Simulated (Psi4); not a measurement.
MP2, SCS-MP2 and SOS-MP2 from spin components

System: C$_{2}$H$_{5}$O$_{2}$ (SMILES COC=[OH+]), charge +1, singlet, at a GFN2-xTB geometry. Level: MP2/STO-3G (Psi4). Sums are taken with unrounded values, so a last digit can differ.

Psi4 was given this input:
```
memory 2 GB

molecule {
1 1
  C    -0.88185762    0.00899774   -0.07418618
  O    -0.71974313   -1.14547322    0.45674714
  O     0.05802829    0.77784465   -0.34442084
  H    -1.87588460    0.39555666   -0.32671543
  C     1.43664404    0.47811999   -0.10026343
  H     1.82407913    1.26580014    0.54905631
  H     1.57697924   -0.50273413    0.35103154
  H     1.95211849    0.54352817   -1.06056024
  H    -1.51229206   -1.68382867    0.63527512
}

set basis sto-3g

energy('mp2')
print_variables()
```

It gave an SCF energy of -225.184028 Eh, a same-spin correlation energy of -0.036378 Eh and an opposite-spin one of -0.169394 Eh.

Work out the MP2, SCS-MP2 (6/5 and 1/3) and SOS-MP2 (1.3 and 0) correlation and total energies.

MP2: -0.169394 + (-0.036378) = -0.205772 Eh, total -225.389799 Eh, as the program printed. SCS-MP2: 1.2 × (-0.169394) + (-0.036378)/3 = -0.215398 Eh, total -225.399426 Eh. SOS-MP2: 1.3 × (-0.169394) = -0.220212 Eh, total -225.404239 Eh. Opposite spins carry 82 % of the MP2 correlation; same-spin pairs are already kept apart by exchange.
